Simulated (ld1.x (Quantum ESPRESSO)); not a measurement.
# PBE ultrasoft dataset for hydrogen, non-relativistic all-electron reference.

The input file (ld1.x (Quantum ESPRESSO) 7.5):

```
&input
   title='H', zed=1., rel=0, dft='PBE', iswitch=3,
   config='1s1',
   nld=1, rlderiv=1.30, eminld=-2.0, emaxld=5.0, deld=0.02
 /
 &inputp
   pseudotype=3, tm=.true., lloc=-2, rcloc=0.90,
   nlcc=.false.,
   which_augfun='PSQ', rmatch_augfun_nc=.true.,
   file_pseudopw='H.UPF', file_wfcaegen='ae.wfc', file_wfcncgen='nc.wfc', file_beta='beta', file_chi='chi', file_wfcusgen='us.wfc'
 /
2
1S  1  0   1.00   0.00  1.05  1.20  0.0
1S  1  0   0.00   0.70  1.05  1.20  0.0
 &test
   configts(1)='1s1'
 /
```

Command:

```bash
ld1.x < H.in > H.out
```

The program printed (shortened: banner, matrices, multipoles, cross overlaps and the repeated all-electron block are left out):

```
Program LD1 v.7.5
     --------------------------- All-electron run ----------------------------

     H

     atomic number is  1.00
     dft =PBE   lsd =0 sic =0 latt =0  beta=0.20 tr2=1.0E-14
     Exchange-correlation= PBE
                           (   1   4   3   4   0   0   0)
     mesh = 929 r(mesh) =  99.48432 a.u. xmin = -7.00 dx = 0.01250
     1 Ry =  13.60569312 eV

     n l     nl                  e(Ry)          e(Ha)          e(eV)
     1 0     1S 1( 1.00)        -0.4772        -0.2386        -6.4927

     final scf error:  5.2E-15 reached in  20 iterations

     Etot =      -0.917874 Ry,      -0.458937 Ha,     -12.488311 eV

     Ekin =       0.894488 Ry,       0.447244 Ha,      12.170134 eV
     Encl =      -1.889246 Ry,      -0.944623 Ha,     -25.704507 eV
     Eh   =       0.579617 Ry,       0.289809 Ha,       7.886098 eV
     Exc  =      -0.502733 Ry,      -0.251367 Ha,      -6.840036 eV

     normalization and overlap integrals

     s(1S/1S) =  1.000000  <r> =   1.6358  <r2> =    3.6635  r(max) =   1.0253

     ------------------------ End of All-electron run ------------------------

     --------------------- Generating US pseudopotential ---------------------

      Generating local potential from pseudized AE potential:
      Matching radius rcloc =   0.9000
      Enforcing V''(0)=0 (lloc=-2)

      Local pseudo, rcloc= 0.905 Estimated cut-off energy=    35.07 Ry
      Wfc-us  1S rcutus= 1.191  Estimated cut-off energy=    31.71 Ry
      Wfc-us  1S rcutus= 1.191  Estimated cut-off energy=    35.76 Ry

     Q pseudized with Bessel functions
     Expected ecutrho=     145.1228 due to l1=  0   l2=  0

     ------------------- End of pseudopotential generation -------------------

     Computing logarithmic derivative in   1.29210
     Computing logarithmic derivative in   1.29210
     Computing the partial wave expansion
     R is outside the sphere for l=    0 j= 0.00
     R is outside the sphere for l=    0 j= 0.00

     ---------------------- Testing the pseudopotential ----------------------

     H

     atomic number is  1.00   valence charge is  1.00
     dft =PBE   lsd =0 sic =0 latt =0  beta=0.20 tr2=1.0E-14
     mesh = 929 r(mesh) =  99.48432 xmin = -7.00 dx = 0.01250

     n l     nl             e AE (Ry)        e PS (Ry)    De AE-PS (Ry)
     1 0     1S   1( 1.00)       -0.47720       -0.47720        0.00000

     eps = 1.1E-24  iter =  1

     Etot =      -0.917874 Ry,      -0.458937 Ha,     -12.488311 eV
     Etotps =    -0.917624 Ry,      -0.458812 Ha,     -12.484904 eV

     Ekin =       0.800271 Ry,       0.400136 Ha,      10.888243 eV
     Encl =      -1.615095 Ry,      -0.807548 Ha,     -21.974490 eV
     Ehrt =       0.579334 Ry,       0.289667 Ha,       7.882239 eV
     Ecxc =      -0.502176 Ry,      -0.251088 Ha,      -6.832456 eV
     Epseu=      -0.179957 Ry,      -0.089978 Ha,      -2.448439 eV

     ---------------------- End of pseudopotential test ----------------------
```

Generation and configuration tests took about 0.22 s on one core of a shared server CPU.

Transferability test of the new file with ld1.x, input:

```
&input
   title='H', zed=1., rel=0, dft='PBE', iswitch=2,
   config='1s1'
 /
 &test
   file_pseudo='H.UPF', nconf=2,
   configts(1)='1s1',
   configts(2)='1s0.5'
 /
```

```bash
ld1.x < H.test.in > H.test.out
```

Pseudopotential blocks of its output, shortened (energy terms left out):

```
     ---------------------- Testing the pseudopotential ----------------------

     n l     nl             e AE (Ry)        e PS (Ry)    De AE-PS (Ry)
     1 0     1S   1( 1.00)       -0.47720       -0.47720        0.00000

     eps = 3.5E-17  iter =  1

     Etot =      -0.917874 Ry,      -0.458937 Ha,     -12.488310 eV
     Etotps =    -0.917624 Ry,      -0.458812 Ha,     -12.484904 eV

     ---------------------- End of pseudopotential test ----------------------

          ---------------------- Testing the pseudopotential ----------------------

     n l     nl             e AE (Ry)        e PS (Ry)    De AE-PS (Ry)
     1 0     1S   1( 0.50)       -0.93202       -0.93188       -0.00014

     eps = 8.6E-16  iter =  6

     Etot =      -0.567893 Ry,      -0.283947 Ha,      -7.726585 eV
     Etotps =    -0.567668 Ry,      -0.283834 Ha,      -7.723511 eV
     dEtot_ae =       0.349980 Ry
     dEtot_ps =       0.349956 Ry,   Delta E=       0.000024 Ry

     ---------------------- End of pseudopotential test ----------------------
```
